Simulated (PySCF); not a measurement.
Checking a proposed structure

A compound C5H10O4Si gives the data below (simulated from a calculation) and was assigned the structure `CCCOC(=O)C(=O)O[SiH3]`.

$^{13}$C{$^{1}$H} NMR (computed): δ 163.2 (C), 163.1 (C), 72.7 (CH), 23.2 (CH3, 2C).

$^{1}$H NMR (300 MHz, computed): δ 5.17 (sept, 1H), 4.95 (s, 3H), 1.39 (d, 6H).

PySCF calculation with geometry: GFN2-xTB and PBE0/pcSseg-1 with gauge-including orbitals; in vacuum, non-relativistic Hamiltonian, one conformer, averaged over atoms made equivalent by symmetry, fast rotation or ring inversion.

Referencing at the same level of theory: $^{1}$H (31.72 ppm), $^{13}$C (186.93 ppm) against TMS.

**Question.** Compare with the shifts computed for the proposed structure, pairing carbons in order of shift.

**Answer.** Mapped SMILES: `[CH3:1][CH2:2][CH2:3][O:4][C:5](=[O:6])[C:7](=[O:8])[O:9][SiH3:10]` (H(Xn): hydrogen on atom n).

```tsv
atom	computed for proposal	given list	difference
C5	166.1	163.2	+2.9
C7	165.2	163.1	+2.1
C3	70.5	72.7	-2.2
C2	25.7	23.2	+2.5
C1	11.1	23.2	-12.1
```

The rms difference is 5.8 ppm and the largest -12.1 ppm at C1 (methyl carbon). The proposal also would give 5 carbon signals, not 4. The carbon types in order of shift don't match either: C, C, CH2, CH2, CH3 for the proposal against C, C, CH, CH3, CH3 in the data. The proposal doesn't fit.

**Question.** Which isomer fits?

**Answer.** `CC(C)OC(=O)C(=O)O[SiH3]`.

- Carbon types of the structure: 2 × C, 1 × CH, 2 × CH3, leaving 3 H on heteroatoms.
- δC 163.2: carbonyl carbon.
- δC 163.1: ester carbonyl carbon; lone-pair donation from the attached heteroatom keeps it upfield of a ketone carbonyl.
- δC 72.7: sp3 CH bonded to O; deshielded by the electronegative neighbour.
- δH 5.17: hydrogen on an sp3 CH bonded to O; its carbon carries O, an electronegative neighbour.

The shifts were computed for this structure.

Shifts are as computed. Against solution values, carbons near 30 ppm lie about +3 ppm off and those near 130 ppm about +5 ppm. Of 1211 compounds with measured shifts, 218 miss one by over three times the rms of a fit or turn the order of signals round; such compounds aren't used in these exercises. No couplings were computed; multiplicities are counted from neighbouring protons, with m where these are inequivalent, close in shift, in a saturated or five-membered ring or joined by F or P, and br s for small geminal =CH2 splittings.

Timing: of two timed runs behind this (PBE0/pcSseg-1 NMR shielding; inputs of 20 atoms), the shorter needed 49 s of wall time and the longer 90 s, on one thread of Arm Neoverse V2 (where recorded). Some hosts were shared, so the times are rough.
